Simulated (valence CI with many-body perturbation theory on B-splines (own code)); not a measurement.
The numbers below are computed, except where a source is named.
**Lr70+: what each term of the Hamiltonian does**

Method: valence CI with perturbative core correlation (CI+MBPT): five valence electrons over a frozen Dirac-Fock core [Ar] 3d10, radial functions for each j: 9 s, 9 p, 8 d, 6 f, 3 g, 1 h, with the one-electron correlation potential Σ1, the two-electron term Σ2, the three-electron term Σ3, Breit, model QED; selected CI, second order for the rest (own B-spline code, finite nucleus).

No measured spectrum was set against this ion. As an estimate, large intervals hold to a few tenths of a per cent, small ones and those within an open d or f shell to about a per cent. Among the levels kept, up to 550 cm⁻¹ of a level comes from second order outside the variational space, and about a tenth of that is noise between levels of different J, which matters for small intervals.

Each rung adds one term. CI alone is the Dirac-Coulomb CI over the frozen core; QED comes last and gives the full result, which names the levels. Energies are above (4s^2 4p1/2^2 4p3/2) J=3/2 on the same rung, in eV.

Levels are named by their leading jj configuration (3d3/2^4 stands for four electrons in 3d with j = 3/2), which in mixed levels can hold well under half, so a name can repeat and another be missing. Letters in brackets count levels of one name in rising energy.

| Level | CI alone | Σ1 | Σ2 | Σ3 | Breit | QED | Full |
| --- | --- | --- | --- | --- | --- | --- | --- |
| (4s^2 4p1/2^2 4d3/2) J=3/2 | 265.0 | -0.42 | -0.32 | +0.02 | -0.37 | -1.31 | 262.6 |
| (4s^2 4p1/2^2 4d5/2) J=5/2 | 391.4 | -0.17 | -0.88 | 0.00 | -2.26 | -1.07 | 387.1 |
| (4s^2 4p1/2 4p3/2^2) J=3/2 | 575.9 | +0.69 | +0.64 | +0.04 | -6.23 | +0.13 | 571.2 |
| (4s^2 4p1/2 4p3/2^2) J=5/2 | 584.1 | +0.68 | +0.55 | +0.01 | -6.42 | +0.12 | 579.1 |
| (4s^2 4p1/2 4p3/2^2) J=1/2 | 595.3 | +0.69 | +0.43 | -0.02 | -6.14 | +0.12 | 590.4 |
| (4s^2 4p1/2^2 4f5/2) J=5/2 | 676.6 | -0.27 | -0.90 | -0.25 | -3.10 | -1.35 | 670.8 |
| (4s^2 4p1/2^2 4f7/2) J=7/2 | 716.4 | -0.08 | -0.86 | -0.28 | -4.33 | -1.23 | 709.7 |
| (4s 4p1/2^2 4p3/2^2) J=5/2 | 761.6 | +0.44 | +0.46 | +0.10 | -2.35 | -4.29 | 756.0 |
| (4s 4p1/2^2 4p3/2^2) J=1/2 | 786.5 | +0.44 | +0.03 | +0.04 | -2.21 | -4.19 | 780.6 |
| (4s 4p1/2^2 4p3/2^2) J=3/2 | 788.7 | +0.43 | -0.26 | +0.06 | -2.55 | -4.03 | 782.3 |
| (4s^2 4p1/2 4p3/2 4d3/2) J=5/2 [a] | 839.0 | +0.26 | +0.36 | +0.07 | -6.85 | -1.19 | 831.7 |
| (4s^2 4p1/2 4p3/2 4d3/2) J=3/2 [a] | 840.6 | +0.26 | +0.24 | +0.07 | -6.68 | -1.23 | 833.3 |
| (4s^2 4p1/2 4p3/2 4d3/2) J=1/2 [a] | 840.4 | +0.26 | +0.31 | +0.08 | -6.57 | -1.19 | 833.3 |
| (4s^2 4p1/2 4p3/2 4d3/2) J=7/2 | 848.2 | +0.26 | +0.30 | +0.04 | -7.08 | -1.18 | 840.5 |
| (4s^2 4p1/2 4p3/2 4d3/2) J=5/2 [b] | 873.0 | +0.27 | -0.80 | -0.01 | -6.77 | -1.22 | 864.4 |
| (4s^2 4p1/2 4p3/2 4d3/2) J=3/2 [b] | 877.3 | +0.29 | -1.23 | -0.02 | -6.38 | -1.45 | 868.5 |
| (4s^2 4p1/2 4p3/2 4d3/2) J=1/2 [b] | 878.1 | +0.28 | -1.03 | -0.01 | -6.44 | -1.32 | 869.5 |
| (4s^2 4p1/2 4p3/2 4d5/2) J=7/2 [a] | 952.1 | +0.51 | +0.31 | +0.09 | -8.50 | -0.93 | 943.6 |
| (4s^2 4p1/2 4p3/2 4d5/2) J=9/2 | 962.1 | +0.51 | +0.25 | +0.05 | -8.86 | -0.94 | 953.1 |
| (4s^2 4p1/2 4p3/2 4d5/2) J=3/2 [a] | 964.1 | +0.51 | -0.14 | +0.06 | -8.42 | -0.96 | 955.2 |
| (4s^2 4p1/2 4p3/2 4d5/2) J=5/2 [a] | 967.4 | +0.51 | -0.11 | +0.04 | -8.63 | -0.95 | 958.2 |
| (4s^2 4p1/2 4p3/2 4d5/2) J=5/2 [b] | 982.5 | +0.51 | -0.92 | -0.01 | -8.40 | -0.98 | 972.7 |
| (4s^2 4p1/2 4p3/2 4d5/2) J=7/2 [b] | 985.5 | +0.51 | -0.70 | -0.02 | -8.76 | -0.94 | 975.6 |
| (4s^2 4p1/2 4p3/2 4d5/2) J=3/2 [b] | 989.1 | +0.51 | -0.49 | -0.04 | -8.40 | -0.94 | 979.7 |
| (4s^2 4p1/2 4p3/2 4d5/2) J=1/2 | 991.1 | +0.51 | -0.69 | -0.04 | -8.22 | -0.98 | 981.6 |
| (4s 4p1/2^2 4p3/2 4d3/2) J=5/2 [a] | 1023.3 | +0.02 | +0.28 | +0.13 | -2.62 | -5.64 | 1015.4 |
| (4s 4p1/2^2 4p3/2 4d3/2) J=3/2 [a] | 1024.1 | +0.02 | +0.18 | +0.13 | -2.49 | -5.64 | 1016.3 |
| (4s 4p1/2^2 4p3/2 4d3/2) J=1/2 [a] | 1024.5 | +0.02 | +0.24 | +0.14 | -2.32 | -5.65 | 1016.9 |
| (4s 4p1/2^2 4p3/2 4d3/2) J=7/2 | 1032.4 | +0.02 | +0.22 | +0.10 | -2.84 | -5.65 | 1024.3 |
| (4s 4p1/2^2 4p3/2 4d3/2) J=3/2 [b] | 1047.5 | +0.02 | -0.34 | +0.09 | -2.75 | -5.49 | 1039.0 |
| (4s 4p1/2^2 4p3/2 4d3/2) J=5/2 [b] | 1055.4 | +0.02 | -0.65 | +0.05 | -2.75 | -5.53 | 1046.5 |

The middle columns are the shifts that each term adds.

(1) How does the ionisation energy move along the ladder, and which term matters most?

Answers

(1) CI alone 5256.3, + Σ1 5258.0, + Σ2 5258.7, + Σ3 5258.3, + Breit 5253.1, + QED 5252.1 eV. The largest step is Breit, -5.2 eV. NIST lists 5250 ± 60 eV (theoretical).

Cost: the run behind this took 3.9 min of wall time on one thread of Arm Neoverse V1. The host was shared with other jobs.
